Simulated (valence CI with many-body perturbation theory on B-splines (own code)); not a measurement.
## Po+: electric-dipole lines

Level of theory: relativistic CI+MBPT: five valence electrons over a frozen Dirac-Fock core [Xe] 4f14 5d10, a basis of 11 s, 11 p, 10 d, 8 f, 5 g, 2 h functions for each j, with the one-electron correlation potential Σ1 (screened to all orders), the two-electron term Σ2, the three-electron term Σ3, Breit, model QED; selected single and double excitations, second order for the rest, scaled by the run's own slope (own B-spline code, finite nucleus).

Mean errors against measured p-block spectra of neutral and singly charged atoms are about 60 cm⁻¹ for light ones, 150 cm⁻¹ for heavy ones and 200 to 350 for 6p and 7p shells, the worst levels three or four times that. Among the levels kept, up to 2300 cm⁻¹ of a level comes from second order outside the variational space, and about a tenth of that is noise between levels of different J, which matters for small intervals.

Lines 301 to 350 of 552 in falling wavelength, among levels below 119929 cm⁻¹, chosen from the strongest by gf and those to the six lowest levels. Wavelengths and rates use the calculated energies, so an error of 300 cm⁻¹ moves a line at 5056 Å by 1.5 % and its rate by three times that or more. Electric multipoles are in the length gauge, E1 and E2 with the static RPA response of the core. Weak lines are less certain than strong ones. Lines between different terms over intervals too small for the method are left out, as are lines whose strength nearly cancels. Where a level lies close to another of its J and parity, the split of strength between their lines is uncertain. The highest levels of a list are the least certain.

Levels are named by their leading jj configuration (3d3/2^4 stands for four electrons in 3d with j = 3/2), which in mixed levels can hold well under half, so a name can repeat and another be missing. Letters in brackets count levels of one name in rising energy.

```csv
λ vac (Å),Upper,Lower,A (s⁻¹),S (a.u.) with core polarisation,S without
5056,(6s^2 6p1/2 6p3/2 7p3/2) J=3/2 [a],(6s^2 6p1/2 6p3/2 7s) J=1/2,4.42e+07,1.13e+01,1.14e+01
5006,(5f5/2 6s^2 6p1/2^2) J=5/2,(6s^2 6p1/2 6p3/2 7s) J=3/2 [a],3.26e+07,1.21e+01,1.23e+01
4983,(6s^2 6p1/2 6p3/2 7p3/2) J=3/2 [b],(6s^2 6p1/2 6p3/2 7s) J=3/2 [b],7.13e+07,1.74e+01,1.77e+01
4948,(6s^2 6p1/2 6p3/2 7p3/2) J=1/2 [a],(6s^2 6p1/2 6p3/2 7s) J=1/2,6.88e+07,8.22e+00,8.36e+00
4917,(6s^2 6p1/2^2 7p3/2) J=3/2,(6s^2 6p1/2^2 7s) J=1/2,1.27e+08,2.98e+01,3.04e+01
4882,(6s^2 6p1/2 6p3/2 7p3/2) J=7/2,(6s^2 6p1/2 6p3/2 7s) J=5/2,1.21e+08,5.55e+01,5.65e+01
4845,(6s^2 6p1/2 6p3/2 7p3/2) J=5/2 [a],(6s^2 6p1/2 6p3/2 7s) J=3/2 [a],9.06e+07,3.05e+01,3.11e+01
4803,(6s^2 6p1/2 6p3/2 6d5/2) J=3/2 [b],(6s^2 6p1/2^2 7p3/2) J=3/2,3.46e+06,7.57e-01,7.53e-01
4779,(6s^2 6p1/2^2 8p3/2) J=3/2,(6s^2 6p1/2 6p3/2 7s) J=1/2,1.07e+07,2.30e+00,2.34e+00
4765,(6s^2 6p1/2^2 7f5/2) J=5/2,(6s^2 6p1/2 6p3/2 6d3/2) J=3/2 [b],1.14e+06,3.64e-01,3.69e-01
4750,(6s^2 6p1/2 6p3/2 7p3/2) J=3/2 [b],(6s^2 6p1/2 6p3/2 7s) J=5/2,3.72e+07,7.88e+00,8.03e+00
4748,(6s^2 6p1/2^2 7d5/2) J=5/2,(6s^2 6p1/2^2 7p3/2) J=3/2,6.83e+07,2.17e+01,2.18e+01
4743,(6s^2 6p1/2 6p3/2 7p3/2) J=5/2 [b],(6s^2 6p1/2 6p3/2 7s) J=3/2 [b],7.03e+07,2.22e+01,2.26e+01
4725,(6s^2 6p1/2 6p3/2 7p3/2) J=3/2 [a],(6s^2 6p1/2 6p3/2 7s) J=3/2 [a],5.00e+07,1.04e+01,1.06e+01
4708,(6s^2 6p1/2 6p3/2 8s) J=3/2 [b],(6s^2 6p1/2 6p3/2 7p1/2) J=3/2 [a],2.24e+07,4.62e+00,4.63e+00
4700,(6s^2 6p3/2^2 7s) J=1/2,(6s^2 6p1/2 6p3/2 7p1/2) J=1/2,4.15e+06,4.25e-01,4.28e-01
4697,(6s^2 6p1/2^2 7f7/2) J=7/2,(6s^2 6p1/2 6p3/2 6d5/2) J=5/2 [a],1.70e+06,6.95e-01,7.05e-01
4662,(6s^2 6p1/2 6p3/2 7p1/2) J=5/2,(6s^2 6p1/2 6p3/2 7s) J=3/2 [a],2.34e+06,7.02e-01,7.12e-01
4631,(6s^2 6p1/2 6p3/2 7p3/2) J=1/2 [a],(6s^2 6p1/2 6p3/2 7s) J=3/2 [a],4.03e+07,3.95e+00,4.06e+00
4625,(6s^2 6p1/2 6p3/2 6d5/2) J=5/2 [b],(6s^2 6p1/2^2 7p3/2) J=3/2,7.62e+06,2.23e+00,2.26e+00
4591,(6s^2 6p1/2^2 7d3/2) J=3/2,(6s^2 6p1/2^2 7p1/2) J=1/2,1.04e+08,1.99e+01,2.00e+01
4531,(6s^2 6p1/2 6p3/2 7p3/2) J=5/2 [b],(6s^2 6p1/2 6p3/2 7s) J=5/2,6.24e+07,1.72e+01,1.75e+01
4482,(6s^2 6p1/2^2 8p3/2) J=3/2,(6s^2 6p1/2 6p3/2 7s) J=3/2 [a],9.46e+06,1.68e+00,1.71e+00
4477,(6s^2 6p1/2 6p3/2 7p1/2) J=3/2 [b],(6s^2 6p1/2 6p3/2 7s) J=1/2,2.15e+07,3.81e+00,3.91e+00
4473,(6s^2 6p1/2 6p3/2 8s) J=3/2 [b],(6s^2 6p1/2 6p3/2 7p1/2) J=1/2,3.18e+07,5.61e+00,5.64e+00
4430,(6s^2 6p1/2 6p3/2 7p3/2) J=1/2 [b],(6s^2 6p1/2 6p3/2 7s) J=3/2 [b],7.41e+07,6.36e+00,6.52e+00
4416,(6s^2 6p3/2^2 6d3/2) J=1/2,(6s^2 6p1/2 6p3/2 7p1/2) J=1/2,1.64e+07,1.39e+00,1.41e+00
4165,(6s^2 6p1/2 6p3/2 7p3/2) J=3/2 [b],(6s^2 6p1/2 6p3/2 7s) J=1/2,2.80e+06,4.00e-01,4.09e-01
3971,(6s^2 6p1/2^2 6d3/2) J=3/2,(6s^2 6p3/2^3) J=3/2,3.71e+03,4.58e-04,7.17e-04
3970,(5f5/2 6s^2 6p1/2^2) J=5/2,(6s^2 6p1/2^2 6d5/2) J=5/2,9.50e+06,1.76e+00,1.80e+00
3946,(6s^2 6p1/2 6p3/2 6d5/2) J=3/2 [b],(6s^2 6p1/2^2 7p1/2) J=1/2,2.02e+07,2.45e+00,2.46e+00
3938,(6s^2 6p1/2 6p3/2 7p3/2) J=3/2 [b],(6s^2 6p1/2 6p3/2 7s) J=3/2 [a],3.01e+06,3.63e-01,3.62e-01
3885,(5f7/2 6s^2 6p1/2^2) J=7/2,(6s^2 6p1/2^2 6d5/2) J=5/2,2.49e+08,5.77e+01,5.87e+01
3869,(6s^2 6p1/2 6p3/2 7p3/2) J=5/2 [a],(6s^2 6p1/2^2 6d5/2) J=5/2,5.80e+06,9.95e-01,1.01e+00
3788,(6s^2 6p1/2^2 9s) J=1/2,(6s^2 6p1/2^2 7p3/2) J=3/2,2.44e+07,1.31e+00,1.29e+00
3772,(6s^2 6p1/2 6p3/2 7p3/2) J=1/2 [b],(6s^2 6p1/2 6p3/2 7s) J=1/2,9.94e+06,5.27e-01,5.52e-01
3751,(6s^2 6p1/2 6p3/2 7p1/2) J=5/2,(6s^2 6p1/2^2 6d5/2) J=5/2,1.79e+06,2.80e-01,2.87e-01
3745,(6s^2 6p1/2^2 6f7/2) J=7/2,(6s^2 6p1/2 6p3/2 7s) J=5/2,2.11e+06,4.38e-01,4.48e-01
3575,(6s^2 6p1/2^2 6d5/2) J=5/2,(6s^2 6p3/2^3) J=3/2,6.00e+04,8.12e-03,9.18e-03
3574,(5f5/2 6s^2 6p1/2^2) J=5/2,(6s^2 6p1/2^2 6d3/2) J=3/2,1.55e+08,2.10e+01,2.14e+01
3492,(6s^2 6p1/2 6p3/2 7p3/2) J=5/2 [a],(6s^2 6p1/2^2 6d3/2) J=3/2,7.96e+07,1.00e+01,1.03e+01
3450,(6s^2 6p1/2^2 8d3/2) J=3/2,(6s^2 6p1/2^2 7p3/2) J=3/2,6.97e+06,5.65e-01,5.72e-01
3403,(6s^2 6p1/2^2 8d5/2) J=5/2,(6s^2 6p1/2^2 7p3/2) J=3/2,5.01e+07,5.85e+00,5.95e+00
3396,(6s^2 6p1/2 6p3/2 7p1/2) J=5/2,(6s^2 6p1/2^2 6d3/2) J=3/2,5.46e+07,6.34e+00,6.50e+00
3330,(6s^2 6p1/2 6p3/2 7p3/2) J=7/2,(6s^2 6p1/2^2 6d5/2) J=5/2,4.28e+06,6.25e-01,6.51e-01
3234,(6s^2 6p1/2^2 9s) J=1/2,(6s^2 6p1/2^2 7p1/2) J=1/2,1.99e+07,6.64e-01,6.52e-01
3106,(6s^2 6p1/2^2 7s) J=1/2,(6s^2 6p1/2 6p3/2^2) J=1/2,2.74e+03,8.10e-05,8.54e-05
3079,(6s^2 6p3/2^2 7s) J=3/2 [b],(6s^2 6p1/2^2 7p1/2) J=1/2,5.57e+06,3.21e-01,3.22e-01
3014,(6s^2 6p1/2 6p3/2 7s) J=3/2 [a],(6s^2 6p3/2^3) J=3/2,3.03e+05,1.64e-02,1.63e-02
2994,(6s^2 6p1/2^2 10s) J=1/2,(6s^2 6p1/2^2 7p3/2) J=3/2,1.28e+07,3.38e-01,3.34e-01
```

Time and hardware: the calculation behind this took 8.1 min on one thread of Intel Xeon at 2.3 GHz. The host was shared with other jobs, which can slow a run.
